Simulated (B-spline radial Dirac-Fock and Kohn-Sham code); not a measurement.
**Atomic dubnium: differential elastic cross section for electrons at 23.5 keV**

Method: relativistic (Dirac) partial waves in the static field of the Dirac-Fock atom with Furness-McCarthy exchange, without polarisation or absorption potentials. Computed with a radial atomic solver.

Input file task.json (cfg lists n, l and occupation; rrms is the nuclear radius in fm):

```json
{"items": [{
  "Z": 105,
  "q": 0,
  "cfg": [[1, 0, 2], [2, 0, 2], [2, 1, 6], [3, 0, 2], [3, 1, 6], [3, 2, 10], [4, 0, 2], [4, 1, 6], [4, 2, 10], [4, 3, 14], [5, 0, 2], [5, 1, 6], [5, 2, 10], [5, 3, 14], [6, 0, 2], [6, 1, 6], [6, 2, 3], [7, 0, 2]],
  "A": 268,
  "rrms": 5.9599,
  "do": "elastic",
  "energies": [[23500.0, 0]],
  "theta": [5, 10, 15, 20, 25, 30, 35, 40, 45, 50, 55, 60, 65, 70, 75, 80, 85, 90, 95, 100, 105, 110, 115, 120, 125, 130, 135, 140, 145, 150, 155, 160, 165, 170, 175]
}]}
```

Command: `python xray2_run.py task.json out`

| θ (°) | dσ/dΩ (a₀²/sr) | Sherman function |
| --- | --- | --- |
| 5 | 14.7 | 0.000 |
| 10 | 1.86 | 0.002 |
| 15 | 0.556 | 0.006 |
| 20 | 0.228 | 0.008 |
| 25 | 0.118 | 0.000 |
| 30 | 0.0704 | -0.020 |
| 35 | 0.0455 | -0.042 |
| 40 | 0.0312 | -0.056 |
| 45 | 0.0223 | -0.052 |
| 50 | 0.0163 | -0.026 |
| 55 | 0.0122 | 0.025 |
| 60 | 0.00933 | 0.094 |
| 65 | 0.00721 | 0.174 |
| 70 | 0.00564 | 0.251 |
| 75 | 0.00447 | 0.310 |
| 80 | 0.00361 | 0.334 |
| 85 | 0.00298 | 0.307 |
| 90 | 0.00255 | 0.217 |
| 95 | 0.00227 | 0.072 |
| 100 | 0.00213 | -0.106 |
| 105 | 0.00210 | -0.279 |
| 110 | 0.00217 | -0.417 |
| 115 | 0.00231 | -0.504 |
| 120 | 0.00251 | -0.542 |
| 125 | 0.00275 | -0.543 |
| 130 | 0.00302 | -0.517 |
| 135 | 0.00331 | -0.476 |
| 140 | 0.00360 | -0.426 |
| 145 | 0.00387 | -0.372 |
| 150 | 0.00413 | -0.316 |
| 155 | 0.00437 | -0.261 |
| 160 | 0.00457 | -0.207 |
| 165 | 0.00473 | -0.154 |
| 170 | 0.00484 | -0.102 |
| 175 | 0.00492 | -0.051 |

The total elastic cross section is 2.50 a₀², the first transport cross section 0.0691 a₀² and the second, weighted with (3/2) sin²θ, 0.118 a₀². The mean deflection is ⟨1 − cos θ⟩ = 0.0276, and 0.73 % of the collisions scatter beyond 90°.

On this grid of angles the cross section has a minimum near 105°.

Phase shifts modulo π (rad) for κ = −1 to −5: 1.064, -0.863, 1.114, 0.297, -0.295.
